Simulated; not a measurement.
Values are calculated unless marked as measured or tabulated.
Problem. Ra3+, 85 electrons, occupied as [Xe] 4f14 5d10 6s1.5 6p5.5 (fractional occupations, a model configuration). Code: a radial shooting solver on a logarithmic mesh with Libxc functionals. Model: Dirac Kohn-Sham, OLYP, spin-unpolarised, spherical densities, point nucleus; open shells fill j = l - 1/2 first. Some entries of the table are withheld. Estimate them.

orbital,occ.,eigenvalue (eV),<1/r> (bohr^-1)
1s1/2,2,-104040.3,113.8
2s1/2,2,-19129.60,28.49
2p1/2,2,-18416.49,28.39
2p3/2,4,-15340.59,21.65
3s1/2,2,-4765.165,10.40
3p1/2,2,-4442.571,(1)
3p3/2,4,-3742.126,(2)
3d3/2,4,(3),(4)
3d5/2,6,(5),(6)
4s1/2,2,-1188.543,4.447
4p1/2,2,-1045.475,(7)
4p3/2,4,-866.9248,(8)
4d3/2,4,-637.2268,3.537
4d5/2,6,-604.0312,3.405
4f5/2,6,-302.9969,3.117
4f7/2,8,-294.7274,3.067
5s1/2,2,-267.3579,(9)
5p1/2,2,-214.1370,1.817
5p3/2,4,-174.8144,1.593
5d3/2,4,-97.6599,1.359
5d5/2,6,-92.0357,1.311
6s1/2,1.5,-58.6558,0.8030
6p1/2,2,-43.9828,0.7094
6p3/2,3.5,-37.6115,0.6274

Solution. 
(1) 3p1/2 <1/r> (bohr^-1): 10.30
(2) 3p3/2 <1/r> (bohr^-1): 8.524
(3) 3d3/2 eigenvalue (eV): -3225.262
(4) 3d3/2 <1/r> (bohr^-1): 8.429
(5) 3d5/2 eigenvalue (eV): -3079.913
(6) 3d5/2 <1/r> (bohr^-1): 8.055
(7) 4p1/2 <1/r> (bohr^-1): 4.335
(8) 4p3/2 <1/r> (bohr^-1): 3.721
(9) 5s1/2 <1/r> (bohr^-1): 1.932

Time and hardware: the calculation behind this took 0.2 s of wall time on one thread (processor not recorded).
